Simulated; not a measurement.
Task: The mean radii <r> (bohr) of the occupied orbitals of an atom or ion are listed with their occupations. Calculated with a radial shooting solver on a logarithmic mesh with Libxc functionals: non-relativistic Kohn-Sham, exchange-only B88, spin-polarised, spherical densities, point nucleus.

| orbital | occ. | <r> |
|---|---|---|
| 1s down | 1 | 0.01511 |
| 1s up | 1 | 0.01511 |
| 2s up | 1 | 0.06305 |
| 2s down | 1 | 0.06305 |
| 2p up | 3 | 0.05311 |
| 2p down | 3 | 0.05311 |
| 3s up | 1 | 0.1560 |
| 3s down | 1 | 0.1560 |
| 3p up | 3 | 0.1476 |
| 3p down | 3 | 0.1476 |
| 3d up | 5 | 0.1274 |
| 3d down | 5 | 0.1274 |
| 4s up | 1 | 0.3279 |
| 4s down | 1 | 0.3278 |
| 4p up | 3 | 0.3259 |
| 4p down | 3 | 0.3258 |
| 4d up | 5 | 0.3191 |
| 4d down | 5 | 0.3191 |
| 4f up | 7 | 0.3003 |
| 4f down | 7 | 0.3003 |
| 5s up | 1 | 0.6609 |
| 5s down | 1 | 0.6601 |
| 5p up | 3 | 0.6834 |
| 5p down | 3 | 0.6826 |
| 5d up | 5 | 0.7426 |
| 5d down | 5 | 0.7420 |
| 6s up | 1 | 1.445 |
| 6s down | 1 | 1.459 |
| 6p up | 3 | 1.591 |
| 6p down | 3 | 1.609 |
| 5f up | 7 | 0.9576 |
| 5f down | 3 | 0.9665 |

Name the element and its charge. Open shells, if any, are filled with parallel spins first.

Result: Z = 100, fermium, charge +4: Fm4+ in [Rn] 5f10. The 1s radius gives Z: for a bare nucleus <r> = 1.5/Z, 0.015 bohr for Z = 100, and screening makes it slightly larger (0.01511 here). The occupations add up to 96, and the charge is Z minus that.

Time and hardware: the calculation behind this took 0.35 s of wall time on one thread (processor not recorded).
